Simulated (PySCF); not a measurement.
# Two-component Hartree-Fock for Rf⁶²⁺ (rutherfordium, charge +62)

Start: [Kr] 4d6; 4d3/2 filled at m_j = -3/2, -1/2, +1/2, +3/2; 4d5/2 filled at m_j = +3/2, +5/2. Calculated with PySCF 2.14 in an uncontracted even-tempered set (16 s from 11 bohr⁻², ratio 2.8; 14 p from 15 bohr⁻², ratio 2.8; 9 d from 15 bohr⁻², ratio 2.8; 3 f from 58 bohr⁻², ratio 3): generalised Hartree-Fock with the X2C-1e Hamiltonian and a Gaussian nucleus; one run each with spin-orbit coupling (SO) switched off, then screened by Boettger's factors.

| spinor shell | electrons | ε, spin-free (eV) | ε, screened SO (eV) | weight of nominal j (screened SO) | rms radius, screened SO (bohr) |
| --- | --- | --- | --- | --- | --- |
| 1s1/2 | 2 | -161570.7 | -161383.0 | 1.000 | 0.0125 |
| 2s1/2 | 2 | -34842.4 | -34778.1 | 1.000 | 0.0508 |
| 2p1/2 | 2 | -28342.4 | -33789.8 | 1.000 | 0.0420 |
| 2p3/2 | 4 | -28342.4 | -26604.6 | 1.000 | 0.0532 |
| 3s1/2 | 2 | -11796.4 | -11772.4 | 1.000 | 0.129 |
| 3p1/2 | 2 | -10000.5 | -11326.2 | 1.000 | 0.122 |
| 3p3/2 | 4 | -10000.5 | -9554.2 | 1.000 | 0.143 |
| 3d3/2 | 4 | -8712.2 | -8905.6 | 1.000 | 0.123 |
| 3d5/2 | 6 | -8712.2 | -8565.3 | 1.000 | 0.128 |
| 4s1/2 | 2 | -5395.1 | -5385.9 | 1.000 | 0.269 |
| 4p1/2 | 2 | -4746.1 | -5195.1 | 1.000 | 0.264 |
| 4p3/2 | 4 | -4746.1 | -4591.2 | 1.000 | 0.299 |
| 4d3/2 | 4 | -4255.6 | -4313.8 | 0.999 | 0.282 |
| 4d5/2 | 2 | -4255.6 | -4202.3 | 0.999 | 0.291 |

```tsv
quantity	spin-free	screened SO
E (hartree)	-35326.27524	-35539.28903
M_J	4	4
⟨J²⟩	20.000	20.001
⟨L²⟩	6.000	14.236
⟨S²⟩	6.000	2.962
```

Each row is a mean over spinors that exchange with the open shell spreads, by up to 30.912 eV (4p3/2).

Breit and QED terms are absent; they matter most for the inner s and p1/2 levels.

Densities and radii are taken from the X2C orbitals without a picture-change correction, which distorts them close to the nucleus.

Without spin-orbit coupling the j labels of p, d and f shells carry no meaning; the spin-free column gives the mean over the occupied spinors of each nl shell.

Of two timed runs behind this, the shorter took 6.9 s of wall time and the longer 15 s, on one thread of Arm Neoverse V2. The hosts were shared with other jobs, which can slow a run. Work shared with other runs, such as the integrals, isn't counted.
